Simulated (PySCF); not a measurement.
Structure problem from calculated spectra and properties.

Formula: C2H9F3Si3.

* UV, strongest line: among the 10 lowest singlet transitions: S9 at 8.37 eV (148 nm, f = 0.048) [TDDFT PBE0/def2-SVPD]
* Dipole: 2.15 D [PBE0/def2-SVPD]
* Rotational structure: rotational constants A, B, C: 1.919, 0.673, 0.566 GHz [PBE0-D3(BJ)/def2-SVP]
* 13C NMR: chemical shifts (computed TMS as zero) by class: 137.1 (1 C), -23.5 (1 C) ppm [GIAO B3LYP/pcSseg-1]
* NMR, other nuclei: isotropic shieldings of nuclei other than C and H, by class: 244 (3 F), 375 (1 Si), 402 (2 Si) ppm [GIAO B3LYP/pcSseg-1]
* Valence photoelectron: vertical ionisation energy: 10.61 eV [ΔSCF PBE0/def2-SVPD]
* UV, first state: lowest singlet excitation: 7.52 eV (165 nm, f = 0.015) [TDDFT PBE0/def2-SVPD]

Electronic properties: PySCF, gas phase, density fitting. Levels stand in brackets. Geometry: PBE0-D3(BJ)/def2-SVP, one conformer, isolated molecule. Each NMR value is the plain mean over a class of atoms that symmetry, rotation or inversion makes alike.

Problem. Propose a structure and show how it fits.

Solution. Numbering: `[F:1][C:2]([F:3])([F:4])[SiH2:5][CH:6]([SiH3:7])[SiH3:8]`. Its formula, C2H9F3Si3, gives 0 degrees of unsaturation, so no ring and no π bond. 2 carbons fall into 2 classes; from least to most shielded: CF3 carbon [C2] (137.1 ppm), sp3 carbon bound to silicon [C6] (-23.5 ppm). The other shieldings belong to: 244 ppm, fluorine of a CF3 group [F1/F3/F4]; 375 ppm, SiH2 silicon [Si5]; 402 ppm, SiH3 silicon [Si7/Si8]. The first electron is taken from the HOMO, whose largest Löwdin shares are 0.24 on the sp3 carbon bound to silicon, 0.13 on an SiH3 silicon, 0.12 on an SiH3 silicon and 0.09 on the CF3 carbon. The optimised geometry has point group C1 and is an asymmetric top. Structure: `FC(F)(F)[SiH2]C([SiH3])[SiH3]`. The assignments are read from this structure; whether some other isomer fits the data as well wasn't checked.

The values belong to the conformer `[F:1][C:2]([F:3])([F:4])[SiH2:5][CH:6]([SiH3:7])[SiH3:8]`: F1–C2–Si5–C6 -64°, C2–Si5–C6–Si7 51°.

Wall-clock times with 17 atoms in the input: B3LYP/pcSseg-1 NMR shielding, 58 s; PBE0-D3(BJ)/def2-SVP geometry optimisation, 4.6 min; TDDFT PBE0/def2-SVPD, 12 min. They ran on one thread of Arm Neoverse N1. This isn't a like-for-like benchmark. The hosts were shared, so the times are rough.
